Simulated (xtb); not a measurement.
xtb input (GFN-FF):

```bash
xtb mol.xyz --gfnff --opt tight --chrg 0 --uhf 0
```
mol.xyz:
```
5

Hf    -0.17544356    -0.00521158    -0.04460018
F      1.65612634     0.04919551     0.42101026
H     -1.16689863     0.74635652     1.32706168
H     -0.67926143    -1.76919858    -0.29720943
H     -0.42704077     0.95531625    -1.60773138
```

Output:

```
           -------------------------------------------------
          |                Calculation Setup                |
           -------------------------------------------------

          ==================== Thresholds ====================
          CN  :   150.00000
          rep :   500.00000
          disp:  2500.00000
          HB1 :   250.00000
          HB2 :   450.00000

          Pauling EN used:
          Z : 1  EN :  2.20
          Z : 9  EN :  3.98
          Z :72  EN :  1.30
          electric field strengths (au): 0.000

           -------------------------------------------------
          |           Force Field Initialization            |
           -------------------------------------------------

          distances ...
          ----------------------------------------
          generating topology and atomic info file ...
          pair mat ...
          computing topology distances matrix with Floyd-Warshall algo ...
          making topology EEQ charges ...
          #fragments for EEQ constrain: 1
          ----------------------------------------
          generating topology and atomic info file ...
          pair mat ...
          computing topology distances matrix with Floyd-Warshall algo ...
          making topology EEQ charges ...
          #fragments for EEQ constrain: 1
          rings ...
          # BATM   0
          # H in HB   3
          doing iterative Hueckel for 1 subsystem(s) ...

  atom   neighbors  erfCN metchar sp-hybrid imet pi  qest     coordinates
    1  Hf      4    3.44   0.09         1    2    0   0.386   -0.331540   -0.009848   -0.084282
    2  F       1    0.98   0.00         0    0    0  -0.357    3.129625    0.092966    0.795594
    3  H       1    0.95   0.01         0    0    0  -0.010   -2.205119    1.410409    2.507783
    4  H       1    0.95   0.01         0    0    0  -0.010   -1.283618   -3.343301   -0.561644
    5  H       1    0.95   0.01         0    0    0  -0.010   -0.806990    1.805286   -3.038172

          #atoms :   5
          #bonds :   4
          #angl  :   6
          #tors  :   0
          #nmol  :   1
          #optfrag :   1
           -------------------------------------------------
          |                   G F N - F F                   |
          |          A general generic force-field          |
          |                  Version 1.0.3                  |
           -------------------------------------------------
          Number of HB bonds (bound hydrogen)     0
          Number of HB bonds (unbound hydrogen)   0
          Number of XB bonds                      0
[...]
   displ. norm   :     0.0008603 α      lambda       -0.8110536E-08
   maximum displ.:     0.0007915 α      in ANC's #3, #6, #9, ...

........................................................................
.............................. CYCLE    8 ..............................
........................................................................
     iter. time                 ...        0 min,  0.000 sec
 * total energy  :    -0.4563693 Eh     change       -0.5556111E-08 Eh
   gradient norm :     0.0000094 Eh/α   predicted    -0.4329018E-08 ( -22.09%)
   displ. norm   :     0.0001589 α      lambda       -0.4245128E-08
   maximum displ.:     0.0001470 α      in ANC's #3, #6, #9, ...

   *** GEOMETRY OPTIMIZATION CONVERGED AFTER 8 ITERATIONS ***

------------------------------------------------------------------------
 total energy gain   :        -0.0034545 Eh       -2.1678 kcal/mol
 total RMSD          :         0.2388813 a0        0.1264 Å
 total power (kW/mol):        -1.1337393 (step)-9472.8514 (real)
------------------------------------------------------------------------

 ANCopt (total)                0 d,  0 h,  0 min,  0.001 sec
 optimizer setup                ...        0 min,  0.000 sec (  6.926%)
 model hessian                  ...        0 min,  0.000 sec ( 17.074%)
 ANC generation                 ...        0 min,  0.000 sec (  9.659%)
 coordinate transformation      ...        0 min,  0.000 sec (  2.078%)
 single point calculation       ...        0 min,  0.000 sec ( 16.321%)
 optimization log               ...        0 min,  0.000 sec ( 12.592%)
 hessian update                 ...        0 min,  0.000 sec (  1.025%)
 rational function              ...        0 min,  0.000 sec ( 16.141%)

================
 final structure:
================
5
 xtb: 6.7.1
Hf          -0.07605360459122       -0.00225905145043       -0.01933389501135
F            1.84032399219435        0.05466732018328        0.46783582918546
H           -1.25222315719322        0.72625207030896        1.26884401565638
H           -0.77555612050462       -1.73271319640199       -0.31888742066445
H           -0.52900915990529        0.93051097736018       -1.59992757916604
Note: The following floating-point exceptions are signalling: IEEE_UNDERFLOW_FLAG IEEE_DENORMAL
normal termination of xtb

 Bond Distances (Angstroems)
 ---------------------------
Hf1-F2=1.9782        Hf1-H3=1.8904        Hf1-H4=1.8904        Hf1-H5=1.8904        F2-Hf1=1.9782        H3-Hf1=1.8904
H4-Hf1=1.8904        H5-Hf1=1.8904
 Hf H  Rav=1.8904 sigma=0.0000  Rmin=1.8904  Rmax=1.8904     3
 Hf F  Rav=1.9782 sigma=0.0000  Rmin=1.9782  Rmax=1.9782     1

 selected bond angles (degree)
 --------------------
H3-Hf1-F2=115.08               H4-Hf1-F2=115.08               H4-Hf1-H3=103.33               H5-Hf1-F2=115.08
H5-Hf1-H3=103.33               H5-Hf1-H4=103.33

 selected dihedral angles (degree)
 ---------------------------------

           -------------------------------------------------
          |                Final Singlepoint                |
           -------------------------------------------------
         :::::::::::::::::::::::::::::::::::::::::::::::::::::
         ::                     SUMMARY                     ::
         :::::::::::::::::::::::::::::::::::::::::::::::::::::
         :: total energy              -0.456369274374 Eh    ::
         :: gradient norm              0.000009433205 Eh/a0 ::
         ::.................................................::
         :: bond energy               -0.431828908795 Eh    ::
         :: angle energy               0.048510053544 Eh    ::
         :: torsion energy             0.000000000000 Eh    ::
         :: repulsion energy           0.001382536682 Eh    ::
         :: electrostat energy        -0.073503486826 Eh    ::
         :: dispersion energy         -0.000929468980 Eh    ::
         :: HB energy                  0.000000000000 Eh    ::
         :: XB energy                  0.000000000000 Eh    ::
         :: bonded atm energy          0.000000000000 Eh    ::
         :: external energy            0.000000000000 Eh    ::
         :: add. restraining           0.000000000000 Eh    ::
         :: total charge              -0.000000000000 e     ::
         :::::::::::::::::::::::::::::::::::::::::::::::::::::

           -------------------------------------------------
          |                Property Printout                |
           -------------------------------------------------

molecular dipole:
                 x           y           z       tot (Debye)
 q only:       -1.162      -0.035      -0.295       3.049
           -------------------------------------------------
          |                Geometry Summary                 |
           -------------------------------------------------

      molecular mass/u    :      200.5072041
   center of mass at/Å    :        0.0938206       0.0027871       0.0238505
  moments of inertia/u·Å² :        0.8864449E+01   0.7455056E+02   0.7455056E+02
rotational constants/cm⁻¹ :        0.1901712E+01   0.2261235E+00   0.2261235E+00

optimized geometry written to: xtbopt.xyz

           -------------------------------------------------
          | TOTAL ENERGY               -0.456369274374 Eh   |
          | GRADIENT NORM               0.000009433205 Eh/α |
           -------------------------------------------------
########################################################################
[WARNING] Runtime exception occurred
-1- gfnff_setup: Could not read topology file.
########################################################################

------------------------------------------------------------------------
------------------------------------------------------------------------
 total:
 SCF:
 ANC optimizer:
```
